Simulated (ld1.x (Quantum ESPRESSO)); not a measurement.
## Pseudopotential generation for thorium: TM, PBE, scalar-relativistic.

| Quantity | Value |
| --- | --- |
| Element | Th (Z = 90) |
| Generator | ld1.x (Quantum ESPRESSO) 7.5 |
| Type | norm-conserving Troullier–Martins (Kleinman–Bylander form) |
| Functional | PBE |
| Relativity | scalar-relativistic |
| Frozen core | [Xe] 4f14 5d10 6s2 |
| Valence charge | 10 |
| Reference configuration | 5f0 6p6 6d2 7s2 7p0 |
| Partial waves | 7s (bound): rc 3.75 bohr; 6p (bound): rc 2.35 bohr; 6d (bound): rc 2.70 bohr; 5f (bound, empty): rc 1.25 bohr |
| Local potential | all-electron potential smoothed inside 1.85 bohr (lloc = -1) |
| Core correction | none |

All-electron outer shells of the reference configuration (PBE, scalar-relativistic, ld1.x):

| shell | level (eV) | outermost node (bohr) | outermost maximum (bohr) |
| --- | --- | --- | --- |
| 5d | -90.90 | 0.44 | 0.83 |
| 6s | -45.89 | 0.81 | 1.42 |
| 6p | -23.33 | 0.93 | 1.67 |
| 7s | -4.41 | 1.82 | 3.53 |
| 5f | -3.80 | 0.46 | 1.15 |
| 6d | -3.08 | 1.13 | 2.43 |
| 7p | -1.25 | 2.27 | 4.89 |

(1) Estimate the cutoffs (Ry, on a coarse ladder) from which the occupation-weighted sum of valence levels, in a spherical-Bessel basis at the reference potential, stays within 10 and 1 mRy of its value at 400 Ry.

(2) Does the potential have ghost states?

(3) Which valence shell sets the plane-wave cutoff?

Answers

(1) 21 Ry and 40 Ry. The cutoffs count occupied waves only; the empty 5f level needs 100 Ry at the loose tolerance.

(2) Ghost states, extra bound levels that the all-electron valence spectrum of the same l lacks: s at -131.3 eV, s at -3.8 eV. A true bound ghost makes a file unfit for plane-wave use.

(3) 6p: its level needs 25 Ry to come within 1 mRy, against 10 Ry for 6d.

Its largest configuration-test error is +57 meV (5f0 6p6 6d1 7s0 7p0). 2 of 7 tests not solved or not reliable. Not counted: 5f0 6p6 6d2 7s1 7p0 (solver errors, printed error -2.7 eV); 5f0 6p6 6d1 7s2 7p0 (solver errors, printed error -11.4 eV).

Timing: the calculation behind this took 3 s of wall time on one thread (processor not recorded).
